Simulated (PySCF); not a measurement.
**Sg⁸⁹⁺: ionisation energy**

Sg⁸⁹⁺ [Ne] 3s2 3p5 [3p1/2^2 3p3/2^3, M_J = 3/2] → Sg⁹⁰⁺ [Ne] 3s2 3p4 [3p1/2^2 3p3/2^2, M_J = 2], as a difference of total energies. Computed with PySCF 2.14 in an even-tempered Gaussian basis (17 s from 41 bohr⁻², ratio 2.4; 15 p from 53 bohr⁻², ratio 2.4; 4 d from 180 bohr⁻², ratio 2.6; 4 f from 270 bohr⁻², ratio 2.6), with the two-component X2C-1e Hamiltonian. Correlated levels: 1s2 frozen; the 44 highest virtual spinors dropped. "Screened" scales the spin-orbit matrix elements by Boettger's factors to mimic the two-electron term; Breit and QED terms are absent.

```tsv
method	ionisation energy (eV)
GHF (spin-free)	14336.3
GMP2 (spin-free)	14337.9
GHF (screened spin-orbit)	13805.3
GMP2 (screened spin-orbit)	13806.8
```

Breit and QED terms and the two-electron picture change are absent.

The spin-free rows relax to the high-spin LS determinant and lack the spin-orbit shift.

The labels give the starting determinants; with spin-orbit coupling the two ends relaxed to ⟨J²⟩ = 3.75, ⟨L²⟩ = 2.26, ⟨S²⟩ = 1.01 and ⟨J²⟩ = 6.00, ⟨L²⟩ = 3.52, ⟨S²⟩ = 1.55.

For comparison: 13800 ± 300 eV (theoretical estimate listed by NIST; NIST Atomic Spectra Database, ionization energies).
